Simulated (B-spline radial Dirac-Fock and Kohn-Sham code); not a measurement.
## Electron momentum distribution of Th⁵⁺: Compton profiles

System: the Th⁵⁺ ion, [Xe] 4f14 5d10 6s2 6p5.

Input file task.json (cfg lists n, l and occupation; rrms is the nuclear radius in fm):

```json
{"items": [{
  "Z": 90,
  "q": 5,
  "cfg": [[1, 0, 2], [2, 0, 2], [2, 1, 6], [3, 0, 2], [3, 1, 6], [3, 2, 10], [4, 0, 2], [4, 1, 6], [4, 2, 10], [4, 3, 14], [5, 0, 2], [5, 1, 6], [5, 2, 10], [6, 0, 2], [6, 1, 5]],
  "A": 232,
  "rrms": 5.7848,
  "do": ["scatter"],
  "s": [0.0, 0.06, 0.07, 0.09, 0.12, 0.15, 0.19, 0.23, 0.29, 0.37, 0.46, 0.58, 0.73, 0.91, 1.15, 1.44, 1.81, 2.28, 2.86, 3.6, 4.52, 5.68, 7.14],
  "pz": [0, 0.1, 0.2, 0.3, 0.4, 0.5, 0.6, 0.8, 1.0, 1.2, 1.4, 1.6, 1.8, 2.0, 2.5, 3.0, 4.0, 5.0, 7.0, 10.0, 15.0, 20.0, 30.0, 40.0, 60.0, 100.0],
  "hv_scatter": [1000, 8047.8, 10000, 30000, 50000, 100000, 200000, 1000000]
}]}
```

Command: `python xray_run.py task.json out`

Method: the impulse approximation on Dirac-Fock orbitals of the configuration average with a finite nucleus. Computed with a radial finite-basis atomic code. pz is in atomic units of momentum; subshell profiles are per electron, for a selection of subshells; open shells are spread over both j values by their weights.

| pz | J total | J 1s1/2 | J 3p1/2 | J 6p3/2 |
| --- | --- | --- | --- | --- |
| 0 | 8.988 | 0.00769 | 0.0352 | 0.409 |
| 0.1 | 8.968 | 0.00769 | 0.0352 | 0.409 |
| 0.2 | 8.909 | 0.00769 | 0.0352 | 0.408 |
| 0.3 | 8.807 | 0.00769 | 0.0352 | 0.405 |
| 0.4 | 8.660 | 0.00769 | 0.0352 | 0.398 |
| 0.5 | 8.468 | 0.00769 | 0.0352 | 0.384 |
| 0.6 | 8.234 | 0.00769 | 0.0352 | 0.363 |
| 0.8 | 7.671 | 0.00769 | 0.0352 | 0.300 |
| 1 | 7.061 | 0.00769 | 0.0352 | 0.221 |
| 1.2 | 6.495 | 0.00769 | 0.0352 | 0.147 |
| 1.4 | 6.023 | 0.00769 | 0.0351 | 0.0890 |
| 1.6 | 5.649 | 0.00768 | 0.0351 | 0.0530 |
| 1.8 | 5.344 | 0.00768 | 0.0351 | 0.0347 |
| 2 | 5.074 | 0.00768 | 0.0351 | 0.0277 |
| 2.5 | 4.428 | 0.00768 | 0.0351 | 0.0259 |
| 3 | 3.800 | 0.00767 | 0.0350 | 0.0212 |
| 4 | 2.884 | 0.00765 | 0.0346 | 0.00695 |
| 5 | 2.404 | 0.00763 | 0.0338 | 0.00264 |
| 7 | 1.772 | 0.00758 | 0.0311 | 0.00207 |
| 10 | 1.052 | 0.00747 | 0.0240 | 0.000428 |
| 15 | 0.5187 | 0.00721 | 0.0110 | 0.000223 |
| 20 | 0.2965 | 0.00687 | 0.00374 | 8.54e-05 |
| 30 | 0.1188 | 0.00601 | 0.00129 | 1.61e-05 |
| 40 | 0.05685 | 0.00506 | 0.00117 | 1.37e-05 |
| 60 | 0.01861 | 0.00330 | 0.000471 | 3.88e-06 |
| 100 | 0.004330 | 0.00126 | 5.93e-05 | < 1e-6 |

J(0) = 8.988. The 6p3/2 subshell gives the largest part, 15 %.

Mean momentum ⟨p⟩ by subshell (a.u.): 1s1/2 107, 2s1/2 38.0, 2p1/2 49.4, 2p3/2 40.3, 3s1/2 18.9, 3p1/2 22.5, 3p3/2 19.8, 3d3/2 23.8, 3d5/2 22.9, 4s1/2 10.1, 4p1/2 11.3, 4p3/2 10.2, 4d3/2 11.4, 4d5/2 11.1, 4f5/2 12.0, 4f7/2 11.9, 5s1/2 4.91, 5p1/2 5.27, 5p3/2 4.76, 5d3/2 4.80, 5d5/2 4.65, 6s1/2 2.20, 6p1/2 2.29, 6p3/2 2.07.
